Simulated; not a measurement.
Reactions of CH₆BClSSi, SMILES `S[SiH2]BCCl`.

Program: an electronic-structure code. Geometries: PBE0-D4/def2-TZVP. ΔE: electronic, gas phase. CCSD(T)/CBS is the MP2 limit (def2-TZVPP, def2-QZVPP) plus CCSD(T) − MP2 in def2-TZVPP, frozen cores. This one scheme is used for every species. def2 core potentials past Kr. For Se, Te outer-core shells are correlated without core-valence functions, which leaves a few kJ/mol of doubt a bond. Scalar relativity is left out up to krypton. One conformer a species, not always the lowest. Close contacts that the SMILES don't draw, and that count in the energies: Cl···B 2.14 Å in `S[SiH2]BCCl`; O···B 1.68 Å in `BCO`; Cl···B 2.18 Å in `[AlH2][BH]CCl`.

| reaction | CCSD(T)/CBS(def2) (kJ/mol) |
| --- | --- |
| `S[SiH2]BCCl` + H₂Se → `S[SiH2][SeH]` + `BCCl` | -61 |
| `S[SiH2]BCCl` + CH₃OH → `BCCl` + `CO[SiH2]S` | ? |
| `S[SiH2]BCCl` + `BCO` → `BC[SiH2]S` + `OBCCl` | ? |
| `S[SiH2]BCCl` + `[AlH2][SH]` → `S[SiH2]S` + `[AlH2][BH]CCl` | 89 |
| `S[SiH2]BCCl` + `C=N` → `C=N[SiH2]S` + `BCCl` | -36 |
| `S[SiH2]BCCl` + CH₃SH → `CS[SiH2]S` + `BCCl` | -63 |
| `S[SiH2]BCCl` + `BNC` → `BN(C)[SiH2]S` + `BCCl` | ? |
| `S[SiH2]BCCl` + HCl → `ClBCCl` + `[SiH3]S` | -94 |
| `S[SiH2]BCCl` + H₂Te → `S[SiH2][TeH]` + `BCCl` | -60 |

(1) Fill in the missing values. (Estimate.)

Largest T1 diagnostic: 0.013, for `C=N[SiH2]S`.

Results:

(1) The program gave: `S[SiH2]BCCl` + CH₃OH → `BCCl` + `CO[SiH2]S`: -91.5 kJ/mol; `S[SiH2]BCCl` + `BCO` → `BC[SiH2]S` + `OBCCl`: -276.9 kJ/mol; `S[SiH2]BCCl` + `BNC` → `BN(C)[SiH2]S` + `BCCl`: -34.8 kJ/mol.

Wall-clock times of runs on species here (2 to 13 atoms): PBE0-D4/def2-TZVPP single point (23 runs), 0.2 to 5 s each on 2 to 4 threads; PBE0-D4/def2-TZVP vibrational analysis (21 runs), 1.5 s to 3.4 min each on 2 to 4 threads, plus one NVIDIA H100 GPU for one of the runs. They ran on various AMD EPYC, Arm Neoverse and Intel Xeon processors (where recorded). Some hosts and some GPUs were shared with other jobs. The program was a development build.
